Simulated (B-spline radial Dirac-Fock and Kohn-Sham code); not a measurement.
**Md⁷⁺: L2-M23M23 lines in intermediate coupling**

System: mendelevium as Md⁷⁺, configuration [Rn] 5f8.

Calculated with a radial finite-basis atomic code, using Dirac-Fock ΔSCF + Breit + QED. The two-hole levels come from diagonalising the Coulomb interaction among the jj configurations; intensities are independent-particle Coulomb rates. Kinetic energies are from the vacuum level. No correlation. Open outer shells are spectators and are not coupled to the holes.

```
kinetic energy (eV)  J  leading jj holes (weight)  leading LS term (weight)
            13159.1  0                M2M2 (1.00)                ³P0 (0.66)
            14623.3  2                M2M3 (1.00)                ¹D2 (0.67)
            14636.8  1                M2M3 (1.00)                ³P1 (1.00)
            16057.5  0                M3M3 (1.00)                ¹S0 (0.66)
            16085.1  2                M3M3 (1.00)                ³P2 (0.67)
```

The intensity is shared as follows: 14623.3 eV 46.7 %, 13159.1 eV 30.7 %, 14636.8 eV 21.7 %, 16057.5 eV 0.5 %, 16085.1 eV 0.4 %.

The strongest line, by its leading LS label ¹D2, lies at 14623.3 eV. The mean weight of the leading component is 1.00 in jj and 0.73 in LS coupling, so jj labels describe these levels better.

Run: 90 s of CPU time on 1 thread of Neoverse-N1 (shared host), peak memory 0.62 GiB.
